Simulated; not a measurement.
The numbers below are computed, except where a source is named.
The caesium ion Cs4+, 51 electrons, occupied as [Kr] 4d10 5s2 5p3.

Level of theory: scalar-relativistic Kohn-Sham, PW91, spin-unpolarised, spherical densities, finite nucleus; Fermi nuclear charge, rms radius 4.8041 fm (a radial shooting solver on a logarithmic mesh with Libxc functionals).

Energy parts (eV):
| part | energy |
|---|---|
| total | -211806.47 |
| kinetic | 223150.27 |
| electron-nucleus | -510314.34 |
| Hartree | 80572.88 |
| exchange-correlation | -5215.29 |

Orbitals (lengths in bohr, moments of r in powers of bohr):
orbital  occ.  eigenvalue (eV)      <r>
1s          2        -35845.45  0.02611
2s          2        -5660.196   0.1121
2p          6        -5082.682  0.09820
3s          2        -1211.487   0.2990
3p          6        -1025.595   0.2970
3d         10        -752.5606   0.2735
4s          2        -263.7252   0.6940
4p          6        -204.2099   0.7382
4d         10        -117.4539   0.8315
5s          2         -66.1081    1.638
5p          3         -51.0024    1.854

The highest occupied level is 5p at -51.002 eV. Summed over all electrons, <r^2> = 32.19 bohr^2, which gives a Langevin (diamagnetic) susceptibility term of -25.5 x 10^-6 cm^3/mol. The electron density at the nucleus is 3.065e+05 e/bohr^3 (large components only).

Run on one thread of a shared host, so times are rough (Arm Neoverse V2): 0.11 s of CPU time, 0.11 s wall, 16 iterations on 2189 mesh points.
